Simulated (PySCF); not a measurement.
CHO2, charge -1, singlet, geometry from GFN2-xTB; DF-MP2/def2-SVP in PySCF.

This input is right and runs as meant.

PySCF was given this input:
```python
from pyscf import gto, scf, mp

mol = gto.Mole()
mol.atom = '''
    O    -1.039992   -0.467751   -0.004050
    C    -0.071581    0.290264    0.001513
    O     1.138232    0.069379    0.001973
    H    -0.356441    1.445390    0.007536
'''
mol.basis = 'def2-svp'
mol.charge = -1
mol.spin = 0
mol.verbose = 3
mol.build()

mf = scf.RHF(mol)
mf = mf.density_fit(auxbasis='def2-universal-jkfit')
mf.kernel()

pt = mp.MP2(mf, frozen=3)
pt.kernel()
print('E(MP2) = %.10f' % pt.e_tot)
```

It converges to -188.53189 Eh.

Edit:
```diff
-pt = mp.MP2(mf, frozen=3)
+pt = mp.MP2(mf)
 pt.kernel()
```

Problem. What does the program do after this edit?

Solution. frozen was left out, so core electrons are correlated in a valence basis. The run ends without an error, but with the wrong result: -188.53939 Eh against -188.53189 Eh for the correct input (-4.70 kcal/mol). Signs: MP2 correlation energy -0.5034 Eh in place of -0.4959 Eh.

Edit:
```diff
-pt = mp.MP2(mf, frozen=3)
+pt = mp.MP2(mf)
 pt.kernel()
+pt.frozen = 3
 print('E(MP2) = %.10f' % pt.e_tot)
```

Problem. What happens when this is run?

Solution. frozen was set behind kernel(). The run ends without an error, but with the wrong result: -188.53939 Eh against -188.53189 Eh for the correct input (-4.70 kcal/mol). Signs: MP2 correlation energy -0.5034 Eh in place of -0.4959 Eh.

Edit:
```diff
-pt = mp.MP2(mf, frozen=3)
+pt = mf.MP2(frozen=3)
 pt.kernel()
```

Problem. What does the program do after this edit?

Solution. frozen was passed through mf.MP2(...) on a density-fitted mean field. The run ends without an error, but with the wrong result: -188.53939 Eh against -188.53189 Eh for the correct input (-4.70 kcal/mol). Signs: MP2 correlation energy -0.5034 Eh in place of -0.4959 Eh.

Edit:
```diff
 pt.kernel()
-print('E(MP2) = %.10f' % pt.e_tot)
+print('E(MP2) = %.10f' % pt.e_corr)
```

Problem. What happens when this is run?

Solution. pt.e_corr was printed as the total energy. The run ends without an error and prints the correlation energy, -0.49586 Eh, under the name of the total, which is -188.53189 Eh.
